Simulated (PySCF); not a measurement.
Ce(NC)4: one run

Ce(NC)4 (singlet). PySCF 2.14.0, RKS r2SCAN, Ce x2c-SVPall, N x2c-SVPall, C x2c-SVPall; spin-free X2C-1e, Gaussian nucleus; density fitting; no spin-orbit coupling. Purpose: basis and core treatment x2c-SVP.

```python
mol = gto.M(atom='''
Ce    -0.00000     0.00000    -0.00000
N      1.27640     1.27640     1.27640
C      1.96703     1.96703     1.96703
N     -1.27640    -1.27640     1.27640
C     -1.96703    -1.96703     1.96703
N      1.27640    -1.27640    -1.27640
C      1.96703    -1.96703    -1.96703
N     -1.27640     1.27640    -1.27640
C     -1.96703     1.96703    -1.96703''',
    basis={'Ce': 'x2c-SVPall', 'N': 'x2c-SVPall', 'C': 'x2c-SVPall'},
    nucmod='G',
    charge=0, spin=0)
mf = dft.RKS(mol, xc='R2SCAN')
mf.grids.atom_grid = (99, 590)  # f atoms: unpruned, at least (60, 302)
mf = mf.density_fit()  # fitting sets: Ce AutoAux, N AutoAux, C AutoAux
mf = mf.sfx2c1e()
mf.conv_tol = 1e-08; mf.max_cycle = 55
mf.kernel(dm0)  # dm0: free metal ions and neutral atoms
mf.nuc_grad_method().kernel()
```

Run from Python with OMP_NUM_THREADS=4; the lines above give its settings. Where DIIS fails, smearing, a level shift and second-order steps follow.
It took 60 s on 4 threads of Arm Neoverse V1, with other jobs on the host.

(1) Where do the frontier levels lie, over both spins?

(2) What does the SCF print?

(3) What are the Mulliken charges and spins?

(4) What forces act on the atoms (eV/Å)?

The geometry was relaxed with r2SCAN (Ce lcecp-2-SVP with ECP46, N def2-SVP, C def2-SVP).

Results:

(1) HOMO -8.37 eV, LUMO -7.31 eV. 

(2) 
```
init E= -9238.48088216007
cycle= 1 E= -9230.17693883902  delta_E=  8.3  |g|= 1.18  |ddm|= 4.08
cycle= 2 E= -9227.97613526384  delta_E=  2.2  |g|= 3.18  |ddm|= 3.16
cycle= 3 E= -9184.79237457162  delta_E= 43.2  |g|= 20.3  |ddm|= 5.36
cycle= 4 E= -9216.5766802894  delta_E= -31.8  |g|=   11  |ddm|=  2.7
...
cycle= 12 E= -9230.54288919433  delta_E= -5.84e-07  |g|= 3.98e-05  |ddm|= 0.00127
cycle= 13 E= -9230.54288919435  delta_E= -2.18e-11  |g|= 4.4e-05  |ddm|= 7.94e-05
Extra cycle  E= -9230.54288911496  delta_E= 7.94e-08  |g|= 0.000601  |ddm|= 0.000513
converged SCF energy = -9230.54288911496
```

(3) 
```tsv
atom	charge (e)	spin (e)
Ce1	1.131	0.000
N2	-0.235	0.000
C3	-0.048	0.000
N4	-0.235	0.000
C5	-0.048	0.000
N6	-0.235	0.000
C7	-0.048	0.000
N8	-0.235	0.000
C9	-0.048	0.000
```

(4) 
```
Ce   0.00  0.00  0.00
N    0.30  0.30  0.30
C   -0.04 -0.04 -0.04
N   -0.30 -0.30  0.30
C    0.04  0.04 -0.04
N    0.30 -0.30 -0.30
C   -0.04  0.04  0.04
N   -0.30  0.30 -0.30
C    0.04 -0.04  0.04
```
Forces carry noise of the integration grid, about 0.01 to 0.03 eV/Å.
